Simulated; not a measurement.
## Si29H35 (one dangling bond) (charge 0, multiplicity 2)

Level of theory: PBE-D3(BJ)/def2-SVP.

| Item | Result |
|---|---|
| highest occupied spin orbital | -4.99 eV |
| dipole moment | 0.19 D |
| total energy | -228845.57 eV |
| cost | about 7 core-minutes (a rough figure) |

```xyz
64

Si    -4.1405    -1.5169    -1.4638
Si    -2.7411    -2.7386    -0.0300
Si    -1.5203    -4.1397    -1.4629
Si    -0.0492    -2.7769    -2.7209
Si    -1.5270    -1.5264    -4.0713
Si    -2.7760    -0.0471    -2.7214
Si    -1.4174     1.2990    -1.3410
Si    -2.7813     2.6619     0.0180
Si    -4.1440     1.4113     1.4841
Si    -2.7832    -0.0510     2.7406
Si    -1.5246     1.4159     4.0954
Si    -0.0581     2.6670     2.7334
Si    -1.5261     4.0253     1.4797
Si     1.3061     1.3050     1.3736
Si     2.6668    -0.0602     2.7337
Si     1.4122    -1.5217     4.0976
Si    -0.0564    -2.7798     2.7439
Si     1.4039    -4.1448     1.4896
Si     2.6566    -2.7865     0.0211
Si     4.0222    -1.5323     1.4815
Si     1.2979    -1.4202    -1.3395
Si     2.6649    -0.0580    -2.6979
Si     1.4116     1.4061    -4.0604
Si    -0.0523     2.6622    -2.7003
Si     1.4152     4.0265    -1.4526
Si     2.6696     2.6668     0.0126
Si     4.0292     1.4098    -1.4505
Si    -0.0566    -0.0566     0.0177
Si    -1.4202    -1.4175     1.3842
H     -4.7672    -2.4939    -2.4299
H     -5.2448    -0.7957    -0.7422
H     -2.4977    -4.7663    -2.4288
H     -0.8001    -5.2441    -0.7405
H      0.8497    -3.6263    -3.5940
H     -2.5008    -2.4994    -4.6945
H     -0.8133    -0.8135    -5.1868
H     -3.6245     0.8523    -3.5949
H     -3.6454     3.5265    -0.8718
H     -5.2537     0.6920     0.7682
H     -4.7720     2.3850     2.4539
H     -3.6465    -0.9340     3.6124
H     -2.4956     2.3888     4.7228
H     -0.8082     0.6990     5.2063
H      0.8277     3.5346     3.5987
H     -2.4952     4.6562     2.4521
H     -0.8108     5.1334     0.7574
H      3.5361     0.8248     3.5980
H      0.6961    -0.8011     5.2064
H      2.3824    -2.4936     4.7278
H     -0.9412    -3.6406     3.6164
H      0.6830    -5.2549     0.7759
H      2.3771    -4.7722     2.4602
H      3.5198    -3.6533    -0.8675
H      4.6514    -2.5013     2.4552
H      5.1318    -0.8199     0.7586
H      3.5274    -0.9488    -3.5631
H      0.6932     0.6872    -5.1688
H      2.3831     2.3764    -4.6910
H     -0.9412     3.5248    -3.5674
H      0.6997     5.1379    -0.7356
H      2.3845     4.6525    -2.4280
H      3.5360     3.5326     0.8993
H      5.1399     0.6949    -0.7317
H      4.6565     2.3773    -2.4269
```
Charge 0, spin multiplicity 2.
